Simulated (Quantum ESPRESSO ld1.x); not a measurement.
Species: Ra2+. Configuration: [Xe] 4f14 5d10 6s1 6p6 6d1 (not the ground configuration). Calculated with ld1.x of Quantum ESPRESSO 7.5: scalar-relativistic Kohn-Sham, exchange-only LDA, spin-polarised, spherical densities, point nucleus; open shells are filled with parallel spins first.

Unscreened Slater integrals over Kohn-Sham orbitals (eV). They are taken over the spin-up orbitals.

| integral | value |
|---|---|
| F0(6d,6d) | 7.9950 |
| F2(6d,6d) | 4.2895 |
| F4(6d,6d) | 2.8724 |
| F0(6d,6p) | 9.3217 |
| F2(6d,6p) | 4.3535 |
| G1(6d,6p) | 4.5634 |
| G3(6d,6p) | 2.8770 |
| F0(6d,6s) | 9.7029 |
| G2(6d,6s) | 2.1473 |
| F0(6d,5d) | 10.240 |
| F2(6d,5d) | 2.1709 |
| F4(6d,5d) | 0.91294 |
| G0(6d,5d) | 0.40267 |
| G2(6d,5d) | 0.52209 |
| G4(6d,5d) | 0.44247 |
| F0(6p,6p) | 12.116 |
| F2(6p,6p) | 6.6287 |
| F0(6p,6s) | 13.217 |
| G1(6p,6s) | 8.2725 |
| F0(6p,5d) | 14.775 |
| F2(6p,5d) | 4.9439 |
| G1(6p,5d) | 1.5899 |
| G3(6p,5d) | 1.4770 |
| F0(6s,6s) | 14.847 |
| F0(6s,5d) | 17.458 |
| G2(6s,5d) | 3.2362 |
| F0(5d,5d) | 24.612 |
| F2(5d,5d) | 13.033 |
| F4(5d,5d) | 8.8335 |

Derived for the open shells (J is the average intra-shell exchange parameter used in DFT+U). 6d: Racah B = F2/49 - 5 F4/441 = 0.05497 eV, C = 35 F4/441 = 0.2280 eV, C/B = 4.15, F4/F2 = 0.670, J = (F2 + F4)/14 = 0.5116 eV.

Time and hardware: the run behind this needed 1.6 s on one thread (processor not recorded).
